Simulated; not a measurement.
`OBNCS` + `FC([SiH3])Cl` → `OBC(F)Cl` + `[SiH3]NCS`  (redistribution)

Calculated with an electronic-structure code (gas phase, PBE0-D4/def2-TZVP geometries, no zero-point term in ΔE). CBS: MP2 limit from def2 TZ/QZ plus the TZ coupled-cluster correction, frozen cores. DFT in def2-TZVPP. One conformer a species, not always the lowest.

```
          level  ΔE (kJ/mol)
      r2SCAN-D4         45.7
           PBE0         47.3
CCSD/def2-TZVPP         39.9
   HF/CBS(def2)         31.1
```

Q: What does CCSD(T)/CBS give? (An estimate is asked.)

A: the program gave: +42.6 kJ/mol. The listed levels differ from it by 3.1, 4.7, -2.7, -11.5 kJ/mol.

Largest T1 diagnostic among the species: 0.013.

In def2-TZVPP, CCSD(T) changes the Hartree–Fock value by +10.2 kJ/mol (the triples alone add +2.0 kJ/mol) and MP2 changes it by +10.3 kJ/mol.

CCSD(T)/CBS has its own doubt, a few kJ/mol and more with outer-core shells, so smaller differences from it don't rank the levels.

Wall times of runs on species here: PBE0-D4/def2-TZVP vibrational analysis (2 runs), 90 s to 2.3 min each. They ran on 2 threads of AMD EPYC 7B13 or Arm Neoverse V1. Shared hosts; development build.
